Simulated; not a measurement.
Gas-phase electronic energies from the program, PBE0-D4/def2-TZVP geometries. CBS: MP2 limit from def2 TZ/QZ plus the TZ coupled-cluster correction, frozen cores. def2 core potentials past Kr. For In outer-core shells are correlated without core-valence functions, which leaves a few kJ/mol of doubt a bond. Scalar relativity is left out up to krypton. One conformer a species, not always the lowest.

`FC(F)(F)C1=CC(C(F)(F)F)=[O+][Zn-]([Cl])[O]1` + `CC[O][In]([F])[F]` → `CC[O][Zn][Cl]` + `FC(F)(F)C1=CC(C(F)(F)F)=[O+][In-]([F])([F])[O]1`  (redistribution)

`FC(F)(F)C1=CC(C(F)(F)F)=[O+][Zn-]([Cl])[O]1`:

Z-matrix (Å, degrees):
```
C
F 1 1.331
F 1 1.330 2 108.2
F 1 1.330 2 108.2 3 117.4
C 1 1.539 2 112.4 3 -121.3
O 5 1.256 1 113.0 2 -179.7
C 5 1.391 1 118.9 2 0.3
Zn 6 1.943 5 124.0 1 -180.0
C 7 1.391 5 122.1 1 180.0
H 7 1.078 5 119.0 1 -0.0
Cl 8 2.104 6 133.2 5 180.0
O 8 1.943 6 93.6 5 -0.0
C 9 1.539 7 118.9 5 -180.0
F 13 1.332 9 112.4 7 -0.2
F 13 1.330 9 109.7 7 120.2
F 13 1.330 9 109.7 7 -120.6
```

`CC[O][In]([F])[F]`:

```xyz
11

C     0.812    1.039   -0.278
C    -0.098    0.196   -1.142
O    -1.206   -0.335   -0.438
In   -0.954   -1.270    1.262
F     0.778   -1.768    1.975
F    -2.436   -1.824    2.361
H     1.621    1.473   -0.870
H     1.279    0.433    0.508
H     0.254    1.856    0.186
H    -0.526    0.809   -1.944
H     0.476   -0.608   -1.620
```

`CC[O][Zn][Cl]`:

```xyz
10

C     0.148   -0.059   -1.596
C     0.444    0.108   -0.124
O    -0.730   -0.152    0.611
Zn   -0.896   -0.088    2.365
Cl   -1.243   -0.053    4.420
H    -0.192   -1.076   -1.803
H    -0.636    0.634   -1.908
H     1.043    0.137   -2.193
H     1.253   -0.578    0.166
H     0.810    1.128    0.062
```

`FC(F)(F)C1=CC(C(F)(F)F)=[O+][In-]([F])([F])[O]1`:

Z-matrix (Å, degrees):
```
C
F 1 1.328
F 1 1.330 2 108.3
F 1 1.329 2 108.7 3 -117.5
C 1 1.540 2 109.6 3 122.8
C 5 1.390 1 118.7 2 -120.5
O 5 1.258 1 112.5 2 59.5
C 6 1.390 5 123.6 1 -180.0
H 6 1.078 5 118.2 1 0.0
In 7 2.109 5 125.6 1 -180.0
O 8 1.258 6 128.8 5 -0.0
C 8 1.541 6 118.7 5 180.0
F 10 1.924 7 109.5 5 109.7
F 10 1.924 7 109.5 5 -109.8
F 12 1.328 8 109.6 6 120.5
F 12 1.330 8 112.3 6 0.0
F 12 1.329 8 109.6 6 -120.4
```

| species | CCSD(T)/CBS(def2) energy (Eh) |
| --- | --- |
| `FC(F)(F)C1=CC(C(F)(F)F)=[O+][Zn-]([Cl])[O]1` | -3178.21291 |
| `CC[O][In]([F])[F]` | -543.74993 |
| `CC[O][Zn][Cl]` | -2392.51110 |
| `FC(F)(F)C1=CC(C(F)(F)F)=[O+][In-]([F])([F])[O]1` | -1329.45271 |

Q: Work out ΔE.

A: ΔE = (-2392.51110) + (-1329.45271) − (-3178.21291) − (-543.74993) = -0.00097 Eh = -0.6 kcal/mol.

Largest T1 diagnostic among the species: 0.017.

Leaving LDA and LC-ωPBE aside and taking each functional with its dispersion term where it has one, the values, not all of them listed here, spread over 1.6 kcal/mol, from B97M-V to revPBE-D4. LDA lies +0.8 kcal/mol from PBE without D4. At CCSD(T), def2-SVP lies +3.3 kcal/mol from the extrapolated value and def2-TZVPP +0.1 kcal/mol.

Wall times of runs on species here (10 to 17 atoms): revPBE-D4/def2-TZVPP single point (4 runs), 1.9 to 3.9 s each on 4 to 11 threads, plus one NVIDIA H100 GPU for 2 of the runs; LC-wPBE/def2-TZVPP single point (4 runs), 2.2 to 4 s each on 4 to 11 threads, plus one NVIDIA H100 GPU for 2 of the runs; PBE0-D4/def2-TZVPP single point (4 runs), 2 to 4.8 s each on 4 to 11 threads, plus one NVIDIA H100 GPU for 2 of the runs; CCSD(T)/def2-SVP single point (2 runs), 13 to 19 s each on 4 to 11 threads, plus one NVIDIA H100 GPU for one of the runs; PBE0-D4/def2-TZVP relaxation (4 runs), 37 to 71 s each on 4 to 11 threads, plus one NVIDIA H100 GPU for 2 of the runs; CCSD(T)/def2-TZVPP single point (2 runs), 1.9 to 9.4 min each on 4 to 11 threads, plus one NVIDIA H100 GPU for one of the runs. They ran on various AMD EPYC and Arm Neoverse processors. The hosts were shared with other jobs. The program was a development build.
